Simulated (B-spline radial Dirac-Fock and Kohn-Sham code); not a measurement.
Model: Dirac-Fock energy differences between relaxed states, corrected for Breit and QED terms. Program: a radial finite-basis atomic code. Free neutral atoms.

**Question.** Order these X-ray lines by photon energy, lowest first.
A. Hf Mγ
B. Pd Lβ15
C. Yb Mα2
D. Ir Mα1
E. At Mβ
F. W Mα2

**Answer.** C (1521.3 eV), F (1775.8 eV), A (1897.4 eV), D (1982.5 eV), E (2697.6 eV), B (3172.8 eV).

Values without a named source are computed, but for edge energies of neutral atoms, which are taken from tables.
